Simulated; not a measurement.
Trial structure: C3H8Ge2 (intended: SMILES [GeH3][CH2][C]1=[CH][GeH2]1), bond C2-C3 stretched by 1.4 A.

```xyz
13

Ge     2.4106    -0.9627     0.4644
C      1.5448     0.0379    -0.9610
C     -1.1874     0.6126    -0.2175
C     -2.1665     1.6249     0.1562
Ge    -2.8333    -0.0608     0.1431
H      1.6418    -2.2879     0.6996
H      2.3957    -0.1196     1.7650
H      3.8743    -1.2732     0.0608
H      2.0912     0.9888    -1.1275
H      1.5555    -0.5627    -1.8936
H     -2.3690     2.6748     0.3356
H     -3.8420    -0.1742    -1.0281
H     -3.1157    -0.4980     1.6030
```
Charge 0, spin multiplicity 1.

Problem. What does the optimisation end at, by PBE/def2-TZVP, restricted?

Solution. After 20 energy evaluations the energy has fallen by 116.4 kcal/mol and the intended bonds are there. Against the start: Newly counted as bonds: C2–C3 (2.89 → 1.47 Å). The end point (C1): minimum.

Final geometry:
```xyz
13

Ge     1.8852    -0.7624     0.5278
C      0.8152     0.2027    -0.8490
C     -0.5560     0.4553    -0.3685
C     -1.3008     1.4481     0.1226
Ge    -2.3410    -0.1697     0.0771
H      1.1899    -2.0956     0.8892
H      2.0050     0.1170     1.7945
H      3.2982    -1.0546    -0.0366
H      1.3423     1.1417    -1.0863
H      0.8179    -0.4376    -1.7433
H     -1.1795     2.5112     0.3409
H     -3.3782    -0.3923    -1.0429
H     -2.5981    -0.9640     1.3745
```

Another start of this set ends 6.43 kcal/mol lower at this level ([CH3][GeH2][C]1=[CH][GeH2]1; C1). The multiplicity was held at 1; other spin states were not compared, and one may lie lower. Bonds are judged by distance (1.2 times the sum of covalent radii, 1.32 for bridging hydrogen, 1.5 where pieces are held stiffly; atoms across a flat four-ring of two O, N, S or halogen bridges, and doubly bridged s-block atoms, are not joined).

The first relaxation and Hessian took roughly 11 core-minutes.
